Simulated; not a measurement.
Starting geometry of a relaxation: [boric acid]+ (intended: bonds 3 B–O, 3 H–O), every atom displaced at random, sigma 0.20 A.

```xyz
7

O     -1.3512    -1.2125    -0.2680
B      0.2848    -0.0178    -0.0060
O     -0.4805     1.4996    -0.2333
O      1.1725    -0.8087    -0.2726
H     -2.0864    -0.3931     0.2726
H      0.4563     1.4381     0.3536
H      2.0046    -0.5056     0.1538
```
Charge +1, spin multiplicity 2.

Level of theory: B3LYP (VWN5)-D3(BJ)/def2-TZVP, unrestricted as run.

After 46 energy evaluations the energy has fallen by 135.8 kcal/mol and the intended bonds are there. Against the start: Newly counted as bonds: O1–B2 (2.04 → 1.41 Å), O1–H5 (1.23 → 0.98 Å). The end point (C1): minimum.

Final geometry:
```xyz
7

O     -1.1419    -0.7495     0.1693
B     -0.0777     0.1742     0.1659
O     -0.2342     1.4526     0.3503
O      1.0545    -0.6354     0.1373
H     -1.4778    -1.1839    -0.6406
H      0.5070     2.0646     0.4655
H      1.3702    -1.1226    -0.6476
```

Another start of this set ends 2.33 kcal/mol lower at this level (same bonds; that end against this one: another conformation, H–O–B–O torsions 7/60/84/92/124/178° against 3/74/81/107/115/171°; C1). At the end point <S²> = 0.76. On the way the run lingered on a plateau 3.17 kcal/mol above its end. Bonds are judged by distance (1.2 times the sum of covalent radii, 1.32 for bridging hydrogen, 1.5 where pieces are held stiffly; atoms across a flat four-ring of two O, N, S or halogen bridges, and doubly bridged s-block atoms, are not joined).
